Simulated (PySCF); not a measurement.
Ligands exchanged one at a time, Sn OCH3-I. Gas-phase values, no solvent. One relaxed conformer stands for each flexible species; it need not be the lowest. Strings in code marks are SMILES.

Computed with PBE-D3(BJ)/def2-TZVP // PBE-D3(BJ)/def2-SVP run with PySCF. All candidates: neutral, multiplicity 1. Excitations are Tamm–Dancoff values on a coarser integration grid. The basis has no diffuse functions, so Rydberg states are missing or too high.

```yaml
HOMO–LUMO gap: 2.97 eV
T1 excitation (TDA): 2.82 eV
S1 excitation (TDA): 3.10 eV
```

**Question.** Which member has these values?
A) `C[O][Sn]([I])([I])[I]` (C–O–Sn–I torsion 180°)
B) `C[O][Sn]([I])([O]C)[O]C`
C) `C[O][Sn]([I])([I])[O]C` (C–O–Sn–I torsion -172°, I–Sn–O–C torsion -46°)
D) `C[O][Sn]([O]C)([O]C)[O]C`

**Answer.** B, `C[O][Sn]([I])([O]C)[O]C`. The others give `C[O][Sn]([I])([I])[I]` (C–O–Sn–I torsion 180°): 2.41 eV, 2.29 eV, 2.51 eV; `C[O][Sn]([I])([I])[O]C` (C–O–Sn–I torsion -172°, I–Sn–O–C torsion -46°): 2.66 eV, 2.54 eV, 2.77 eV; `C[O][Sn]([O]C)([O]C)[O]C`: 3.36 eV, 3.21 eV, 3.46 eV
